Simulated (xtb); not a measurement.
Job for xtb: GFN2-xTB on FGaH4O (SMILES O.[F][GaH2]), a point of a bond scan (R = 1.246 Å).

```
$ xtb mol.xyz --gfn 2 --sp --chrg 0 --uhf 0
7

Ga     0.35456496    -0.41925866    -0.04569609
H      0.57313387    -1.03797068     1.01347874
H      1.26663665    -0.18702205    -1.29555498
F     -1.41404782    -0.28321277    -0.43270988
O      0.03842161     1.62799176     0.61154418
H     -0.90847460     1.59971507     0.38587673
H      0.44160570     2.30195500     0.05002015
```

Output:

```
[...]
           -------------------------------------------------
          |                Calculation Setup                |
           -------------------------------------------------



           -------------------------------------------------
          |                 G F N 2 - x T B                 |
           -------------------------------------------------

        Reference                      10.1021/acs.jctc.8b01176
      * Hamiltonian:
        H0-scaling (s, p, d)           1.850000    2.230000    2.230000
        zeta-weighting                 0.500000
      * Dispersion:
        s8                             2.700000
        a1                             0.520000
        a2                             5.000000
        s9                             5.000000
      * Repulsion:
        kExp                           1.500000    1.000000
        rExp                           1.000000
      * Coulomb:
        alpha                          2.000000
        third order                    shell-resolved
        anisotropic                    true
        a3                             3.000000
        a5                             4.000000
        cn-shift                       1.200000
        cn-exp                         4.000000
        max-rad                        5.000000


          ...................................................
          :                      SETUP                      :
          :.................................................:
          :  # basis functions                  22          :
          :  # atomic orbitals                  21          :
          :  # shells                           11          :
          :  # electrons                        20          :
          :  max. iterations                   250          :
          :  Hamiltonian                  GFN2-xTB          :
          :  restarted?                      false          :
          :  GBSA solvation                  false          :
          :  PC potential                    false          :
          :  electronic temp.          300.0000000     K    :
          :  accuracy                    1.0000000          :
          :  -> integral cutoff          0.2500000E+02      :
          :  -> integral neglect         0.1000000E-07      :
          :  -> SCF convergence          0.1000000E-05 Eh   :
          :  -> wf. convergence          0.1000000E-03 e    :
          :  Broyden damping             0.4000000          :
          :  net charge                          0          :
          :  unpaired electrons                  0          :
          ...................................................

 iter      E             dE          RMSdq      gap      omega  full diag
   1    -12.1269955 -0.121270E+02  0.938E+00    8.19       0.0  T
   2    -12.1577564 -0.307609E-01  0.738E+00    7.64       1.0  T
   3    -12.1595076 -0.175114E-02  0.288E+00    7.32       1.0  T
   4    -12.1602598 -0.752221E-03  0.719E-01    7.41       1.0  T
   5    -12.1603760 -0.116216E-03  0.283E-01    7.39       1.0  T
   6    -12.1603896 -0.136055E-04  0.876E-02    7.41       1.0  T
   7    -12.1603913 -0.167851E-05  0.112E-02    7.41       3.4  T
   8    -12.1603914 -0.924205E-07  0.652E-03    7.41       5.8  T
   9    -12.1603914 -0.137441E-07  0.497E-04    7.41      76.0  T
  10    -12.1603914 -0.278296E-09  0.112E-04    7.41     337.5  T

   *** convergence criteria satisfied after 10 iterations ***

         #    Occupation            Energy/Eh            Energy/eV
      -------------------------------------------------------------
         1        2.0000           -0.7685692             -20.9138
       ...           ...                  ...                  ...
         4        2.0000           -0.6126639             -16.6714
         5        2.0000           -0.5734928             -15.6055
         6        2.0000           -0.5238838             -14.2556
         7        2.0000           -0.4634206             -12.6103
         8        2.0000           -0.4615783             -12.5602
         9        2.0000           -0.4565281             -12.4228
        10        2.0000           -0.4187847             -11.3957 (HOMO)
        11                         -0.1464922              -3.9863 (LUMO)
        12                         -0.1097720              -2.9870
        13                         -0.0786823              -2.1411
        14                         -0.0140650              -0.3827
        15                         -0.0000032              -0.0001
       ...                                ...                  ...
        21                          1.4534272              39.5498
      -------------------------------------------------------------
                  HL-Gap            0.2722925 Eh            7.4095 eV
             Fermi-level           -0.2826385 Eh           -7.6910 eV

 SCC (total)                   0 d,  0 h,  0 min,  0.004 sec
 SCC setup                      ...        0 min,  0.000 sec (  2.841%)
 Dispersion                     ...        0 min,  0.000 sec (  0.870%)
 classical contributions        ...        0 min,  0.000 sec (  0.384%)
 integral evaluation            ...        0 min,  0.001 sec ( 15.756%)
 iterations                     ...        0 min,  0.002 sec ( 50.682%)
 molecular gradient             ...        0 min,  0.001 sec ( 25.781%)
 printout                       ...        0 min,  0.000 sec (  3.426%)

         :::::::::::::::::::::::::::::::::::::::::::::::::::::
         ::                     SUMMARY                     ::
         :::::::::::::::::::::::::::::::::::::::::::::::::::::
         :: total energy             -12.074338400077 Eh    ::
         :: gradient norm              0.270785310114 Eh/a0 ::
         :: HOMO-LUMO gap              7.409455466398 eV    ::
         ::.................................................::
         :: SCC energy               -12.160390864863 Eh    ::
         :: -> isotropic ES            0.064550660084 Eh    ::
         :: -> anisotropic ES          0.002070572049 Eh    ::
         :: -> anisotropic XC         -0.000297213941 Eh    ::
         :: -> dispersion             -0.002335033809 Eh    ::
         :: repulsion energy           0.086052464787 Eh    ::
         :: add. restraining           0.000000000000 Eh    ::
         :: total charge               0.000000000000 e     ::
         :::::::::::::::::::::::::::::::::::::::::::::::::::::

           -------------------------------------------------
          |                Property Printout                |
           -------------------------------------------------

    * Orbital Energies and Occupations

         #    Occupation            Energy/Eh            Energy/eV
      -------------------------------------------------------------
         1        2.0000           -0.7685692             -20.9138
         2        2.0000           -0.7574102             -20.6102
         3        2.0000           -0.6417742             -17.4636
         4        2.0000           -0.6126639             -16.6714
         5        2.0000           -0.5734928             -15.6055
         6        2.0000           -0.5238838             -14.2556
         7        2.0000           -0.4634206             -12.6103
         8        2.0000           -0.4615783             -12.5602
         9        2.0000           -0.4565281             -12.4228
        10        2.0000           -0.4187847             -11.3957 (HOMO)
        11                         -0.1464922              -3.9863 (LUMO)
        12                         -0.1097720              -2.9870
        13                         -0.0786823              -2.1411
        14                         -0.0140650              -0.3827
Note: The following floating-point exceptions are signalling: IEEE_DENORMAL
normal termination of xtb
        15                         -0.0000032              -0.0001
        16                          0.0134644               0.3664
        17                          0.1696885               4.6175
        18                          0.2705750               7.3627
        19                          0.6519453              17.7403
        20                          1.1261332              30.6436
        21                          1.4534272              39.5498
      -------------------------------------------------------------
                  HL-Gap            0.2722925 Eh            7.4095 eV
             Fermi-level           -0.2826385 Eh           -7.6910 eV

     #   Z          covCN         q      C6AA      α(0)
     1  31 Ga       3.101     0.127   215.506    32.921
     2   1 H        0.924     0.009     2.907     2.666
     3   1 H        0.902    -0.090     5.242     3.582
     4   9 F        0.690    -0.344    12.850     4.232
     5   8 O        2.191    -0.421    21.202     6.219
     6   1 H        0.806     0.376     0.530     1.144
     7   1 H        0.805     0.343     0.606     1.223

 Mol. C6AA /au·bohr⁶  :        766.392439
 Mol. C8AA /au·bohr⁸  :      42614.457920
 Mol. α(0) /au        :         51.986774


Wiberg/Mayer (AO) data.
largest (>0.10) Wiberg bond orders for each atom

 ---------------------------------------------------------------------------
     #   Z sym  total        # sym  WBO       # sym  WBO       # sym  WBO
 ---------------------------------------------------------------------------
     1  31 Ga   3.233 --     4 F    1.070     2 H    0.822     3 H    0.820
                             5 O    0.484
     2   1 H    1.000 --     1 Ga   0.822     3 H    0.127
     3   1 H    0.992 --     1 Ga   0.820     2 H    0.127
     4   9 F    1.155 --     1 Ga   1.070
     5   8 O    2.237 --     7 H    0.864     6 H    0.836     1 Ga   0.484
     6   1 H    0.858 --     5 O    0.836
     7   1 H    0.883 --     5 O    0.864
 ---------------------------------------------------------------------------

Topologies differ in total number of bonds
Writing topology from bond orders to xtbtopo.mol

molecular dipole:
                 x           y           z       tot (Debye)
 q only:        0.407       1.430       0.329
   full:        0.496       1.391       0.356       3.861
molecular quadrupole (traceless):
                xx          xy          yy          xz          yz          zz
 q only:       -3.983      -1.958       7.271      -1.036      -1.169      -3.287
  q+dip:       -4.147      -2.318       7.856      -1.499      -2.175      -3.709
   full:       -5.298      -2.007       9.950      -0.868      -1.130      -4.651


           -------------------------------------------------
          | TOTAL ENERGY              -12.074338400077 Eh   |
          | GRADIENT NORM               0.270785310114 Eh/α |
          | HOMO-LUMO GAP               7.409455466398 eV   |
           -------------------------------------------------

------------------------------------------------------------------------
------------------------------------------------------------------------
 total:
 SCF:
```

The run finished.

Cost: very roughly 0.03 core-seconds.
